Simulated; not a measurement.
Results of a calculation; reference values are marked as such.
Q: Ionisation ladder of radium, from Ra to Ra21+. Each ion is in the ground configuration listed by NIST, and IE = E(next ion) - E(this ion). Code: a radial shooting solver on a logarithmic mesh with Libxc functionals. Model: scalar-relativistic Kohn-Sham, BLYP, spin-polarised, spherical densities, finite nucleus; open shells are filled with parallel spins first (spin-orbit coupling, left out, can overturn this in heavy ions); Fermi nuclear charge, rms radius 5.7211 fm.

species           configuration  IE, Delta-SCF (eV)  <r> HOMO (bohr)
Ra                     [Rn] 7s2               5.263             4.74
Ra+                    [Rn] 7s1              10.307             4.27
Ra2+                       [Rn]              33.411             2.07
Ra3+                   [Hg] 6p5              43.645             2.00
Ra4+                   [Hg] 6p4              54.286             1.95
Ra5+                   [Hg] 6p3              67.940             1.88
Ra6+                   [Hg] 6p2                   ?             1.84
Ra7+                   [Hg] 6p1              91.623             1.80
Ra8+                       [Hg]                   ?             1.53
Ra9+         [Xe] 4f14 5d10 6s1              143.58             1.50
Ra10+            [Xe] 4f14 5d10              208.16            0.961
Ra11+             [Xe] 4f14 5d9              230.47            0.947
Ra12+             [Xe] 4f14 5d8              253.22            0.933
Ra13+             [Xe] 4f14 5d7              276.37            0.920
Ra14+             [Xe] 4f14 5d6              299.92            0.908
Ra15+             [Xe] 4f14 5d5                   ?            0.894
Ra16+             [Xe] 4f14 5d4              355.32            0.883
Ra17+             [Xe] 4f14 5d3              380.61            0.873
Ra18+             [Xe] 4f14 5d2              406.22            0.862
Ra19+             [Xe] 4f14 5d1              432.05            0.852
Ra20+                 [Xe] 4f14              564.51            0.761
Ra21+    [Kr] 4d10 4f14 5s2 5p5                   ?            0.754

Estimate the withheld Delta-SCF values.

A: Ra6+: 79.676 eV (NIST 82); Ra8+: 128.02 eV (NIST 124); Ra15+: 330.36 eV (NIST 324); Ra21+: 593.35 eV (NIST 600).

Run times: 23 timed runs behind this took 0.26 to 4 s of wall time each (median 0.3 s), on one thread (processor not recorded).
